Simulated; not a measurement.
**Question.** Predict a relaxed structure of Cu(C2H4)(NH2) (C2H6CuN), charge 0, singlet, at PBE0-D4/def2-SVP.

**Answer.** 
```xyz
10

Cu   -0.147    0.300   -0.411
C     0.319   -0.211    1.474
C     0.433   -1.308    0.640
H     1.196    0.380    1.757
H    -0.580   -0.051    2.080
H    -0.371   -2.047    0.561
H     1.405   -1.617    0.239
N    -0.642    1.299   -1.803
H    -1.594    1.439   -2.124
H    -0.018    1.816   -2.413
```
Point group C2v (tolerance 0.1 Å). The metal has 3 neighbours: C 2.01 Å, C 2.01 Å, N 1.78 Å. This is one stationary point.

Timing: the PBE0-D4/def2-SVP relaxation behind this (10 atoms in its input) took 14 s of wall time on 4 threads of Arm Neoverse V2. The host was shared with other jobs. The program was a development build.
